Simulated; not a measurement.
Consider the ligand exchange at the Sn–C bond: `C=[CH][SnH2][CH3]` + H₂Se → `[CH3][SnH2][SeH]` + `C=C`.

Calculated with an electronic-structure code (gas phase, PBE0-D4/def2-TZVP geometries, no zero-point term in ΔE). CCSD(T)/CBS adds triple-zeta CCSD(T) − MP2 to the extrapolated MP2 energy (def2 sets, frozen cores). This one scheme is used for every species. DFT in def2-TZVPP. HSE06 is defined as in plane-wave codes. def2 core potentials past Kr. For Se, Sn outer-core shells are correlated without core-valence functions, which leaves a few kJ/mol of doubt a bond. Scalar relativity is left out up to krypton. Each species was taken in one conformer, which may not be the lowest.

Is it downhill or uphill in electronic energy at CCSD(T)/CBS, and by how much? (Estimate.)

The program gave: Downhill: ΔE = -101.3 kJ/mol.

What do these levels give: PBE-D4, r2SCAN0-D4, HSE06-D4, ωB97X-V, PBE, HSE06, CAM-B3LYP, RPA@PBE/def2-TZVPP, HF/def2-SVP, MP2/def2-SVP, CCSD(T)/def2-SVP, CCSD(T)/def2-TZVPP? (An estimate is asked.)

The program gave: PBE-D4 -100.9, r2SCAN0-D4 -105.9, HSE06-D4 -104.2, ωB97X-V -99.0, PBE -102.7, HSE06 -105.6, CAM-B3LYP -101.5, RPA@PBE/def2-TZVPP -86.7, HF/def2-SVP -111.3, MP2/def2-SVP -99.6, CCSD(T)/def2-SVP -96.5, CCSD(T)/def2-TZVPP -92.6 kJ/mol.

What do rigid-rotor, harmonic-oscillator terms from PBE0-D4/def2-TZVP frequencies (298.15 K, 1 bar) make of the CCSD(T)/CBS value? (Estimate.)

The program gave: ΔZPE = +9.6 kJ/mol, ΔH = -92.2 kJ/mol, ΔS = 2 J/(mol·K), ΔG = -92.9 kJ/mol.

Largest T1 diagnostic among the species: 0.012.

At CCSD(T), def2-SVP lies +4.7 kJ/mol from the extrapolated value and def2-TZVPP +8.6 kJ/mol. Leaving LDA and LC-ωPBE aside and taking each functional with its dispersion term where it has one, the values, not all of them listed here, spread over 9.9 kJ/mol, from BHLYP-D4 to revPBE-D4. LDA lies +7.2 kJ/mol from PBE without D4. In def2-TZVPP, CCSD(T) changes the Hartree–Fock value by +20.7 kJ/mol (the triples alone add +2.0 kJ/mol) and MP2 changes it by +17.8 kJ/mol.

Wall times of runs on species here (3 to 12 atoms): LC-wPBE/def2-TZVPP single point (3 runs), 0.65 to 2 s each; PBE-D4/def2-TZVPP single point (4 runs), 0.65 to 3 s each; BHLYP-D4/def2-TZVPP single point (4 runs), 0.55 to 3.5 s each; wB97X-V/def2-TZVPP single point (4 runs), 1.3 to 8 s each; PBE0-D4/def2-TZVP relaxation (4 runs), 2.9 to 25 s each; PBE0-D4/def2-TZVP vibrational analysis (4 runs), 4.5 s to 2.1 min each. They ran on 2 to 4 threads of AMD EPYC 7R13 or Intel Xeon Platinum 8581C (where recorded). Some hosts were shared, and the program was a development build.
